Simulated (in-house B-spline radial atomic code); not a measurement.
Atomic self-consistent-field run: the moscovium ion Mc⁺ (with a hole in an inner shell). Method: Dirac-Kohn-Sham PBE, spherical fractional occupations, Fermi nucleus of rms radius 6.10357 fm. Calculated with an all-electron radial atomic-structure program (B-spline basis).

In the input, a minus or plus after the letter marks the j = l - 1/2 or j = l + 1/2 subshell.

Command:
```bash
python run_scf.py task.json out
```
Settings (nuclear radius in fm, mass in u):
```
Z                115
configuration    1s2 2s2 2p6 3s2 3p6 3d10 4s2 4p6 4d10 4f14 5s2 5p6 5d-4 5d+5 5f14 6s2 6p6 6d10 7s2 7p3
hamiltonian      dirac
method           pbe,pbe
spin_polarised   False
nucleus          fermi
rms_radius       6.10357
atomic_mass      290.19624
speed_of_light   137.035999084
```

Output (hartree, bohr):
```
 radial grid: 80 intervals, B-splines of order 8, outer radius 60 bohr

 iter        energy (Eh)    residual
    1      -50957.912735    4.11e+00
    2      -50966.878372    4.42e-01
    3      -50967.842861    1.67e-01
    4      -50967.915821    6.59e-02
    5      -50967.922474    1.44e-02
    6      -50967.923386    2.40e-03
    7      -50967.923450    1.89e-04
    8      -50967.923452    5.86e-05
    9      -50967.923452    5.61e-06
   10      -50967.923452    3.20e-07

 total energy                    -50967.92345
 kinetic                           75149.9063
 electron-nucleus                -143258.1465
 Hartree                           17882.0360
 exchange-correlation               -741.7193

 first-order corrections (not in the total)
   Gaunt                            98.8858
   retardation                      -9.8918
   frequency dependence             -2.8375
   Uehling                         -38.1614
   Wichmann-Kroll                    2.4393
   recoil                            0.0442

 orbital      occ     eigenvalue          <r>       <r^2>       <1/r>       <r^4>     <1/r^3>       r_max    small
 1s1/2      2.000     -7567.4328   0.00932024 0.000127959     199.513 5.25023e-08           -    0.004888  2.20e-01
 2s1/2      2.000     -1559.1603    0.0381693  0.00180532     54.0588 6.15391e-06           -     0.03282  5.49e-02
 2p1/2      2.000     -1524.5392    0.0292772  0.00114051     55.2772 3.11995e-06           -     0.02088  5.58e-02
 2p3/2      4.000     -1059.7161    0.0432441  0.00228765     29.6883 1.03847e-05     82245.6     0.03349  4.11e-02
 3s1/2      2.000      -421.2207     0.101684    0.012026     18.7536 0.000223792           -     0.09505  1.93e-02
 3p1/2      2.000      -403.1770     0.093567   0.0104071     18.9435 0.000177683           -     0.08598  1.95e-02
 3p3/2      4.000      -290.2560     0.118453   0.0163814     12.1449  0.00042145     22665.9      0.1103  1.51e-02
 3d3/2      4.000      -260.9426      0.10078   0.0119444     12.0429  0.00025174     4114.72     0.08314  1.50e-02
 3d5/2      6.000      -242.3495     0.107423   0.0134426     11.0976 0.000311228     2668.03     0.08898  1.41e-02
 4s1/2      2.000      -122.7238     0.218286   0.0540671     7.93255  0.00418781           -      0.2108  7.58e-03
 4p1/2      2.000      -113.6281     0.213247    0.052082     7.89982  0.00398002           -      0.2047  7.54e-03
 4p3/2      4.000       -81.1632      0.25829   0.0758895     5.59817  0.00831336     6734.61      0.2488  5.85e-03
 4d3/2      4.000       -66.8135     0.249331   0.0716477      5.4306  0.00778554      1202.6      0.2348  5.62e-03
 4d5/2      6.000       -61.7332     0.261023   0.0782929     5.09167   0.0092426     749.912      0.2459  5.28e-03
 4f5/2      6.000       -42.9407     0.239975   0.0663699      4.8825  0.00738629     205.885      0.2002  4.92e-03
 4f7/2      8.000       -41.4324     0.245409   0.0692572     4.75663  0.00799626     185.311      0.2048  4.78e-03
 5s1/2      2.000       -33.4269     0.429615    0.206734     3.67012   0.0591955           -      0.4185  2.93e-03
 5p1/2      2.000       -29.2609     0.434726    0.212649     3.58252   0.0635191           -      0.4208  2.83e-03
 5p3/2      4.000       -19.7477     0.520894    0.304513     2.69437    0.129874     1971.89      0.5024  2.14e-03
 5d3/2      4.000       -13.6163     0.546533    0.338225     2.49809    0.165984     322.254      0.5165  1.90e-03
 5d5/2      5.000       -12.2881     0.571188    0.369151     2.35889    0.197741     196.942      0.5387  1.77e-03
 5f5/2      6.000        -4.9683     0.642179     0.47631     2.02007    0.364385     42.1946      0.5695  1.35e-03
 5f7/2      8.000        -4.6685       0.6567    0.498062     1.96876    0.399233     37.4094      0.5811  1.30e-03
 6s1/2      2.000        -7.0445     0.857155    0.817831     1.67226    0.927406           -      0.8158  9.33e-04
 6p1/2      2.000        -5.4557     0.904239    0.913303     1.56955     1.17692           -      0.8494  8.41e-04
 6p3/2      4.000        -3.2631      1.11702      1.3938     1.18776     2.77314     428.362       1.033  5.66e-04
 6d3/2      4.000        -1.3634      1.36532     2.11614    0.955901     6.96594     50.3666       1.192  3.76e-04
 6d5/2      6.000        -1.1628      1.45399     2.40482    0.891093     9.10523     29.1015       1.257  3.32e-04
 7s1/2      2.000        -1.0351       1.9725     4.35016    0.663316     27.6699           -       1.766  1.84e-04
 7p1/2      1.000        -0.6467      2.29861     5.95976    0.562479     54.3433           -        1.99  1.32e-04
 7p3/2      2.000        -0.3902      3.05713     10.5605    0.408955     172.486     44.3994       2.612  7.08e-05
```

Cost of the run: 1.9 s on 1 thread of Arm Neoverse V1, with other jobs on the host.

For the Dirac Hamiltonian the kinetic term is c α·p + (β - 1)c².
